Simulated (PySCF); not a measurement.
PySCF input:

```python
from pyscf import gto, scf, dft

mol = gto.M(
    atom='''
    Li   -0.00000000   -0.00000000   -2.26434073
    I     0.00000000    0.00000000    0.12817023
    ''',
    basis='def2-tzvpd',
    ecp='def2-tzvp',
    charge=0,
    spin=2,
    symmetry='C2v',
    verbose=4,
)

mf = dft.UKS(mol, xc='m062x').density_fit(auxbasis='def2-universal-jkfit')
mf.grids.level = 4
mf.conv_tol = 1e-9
mf.max_cycle = 100
mf.max_memory = 1500
mf.kernel()
if not mf.converged:
    mf = mf.newton()
    mf.kernel(mf.make_rdm1())
mf.analyze()
```

### Question
What final total energy does it print?

### Answer
-305.07917 Eh (M06-2X/def2-TZVPD).
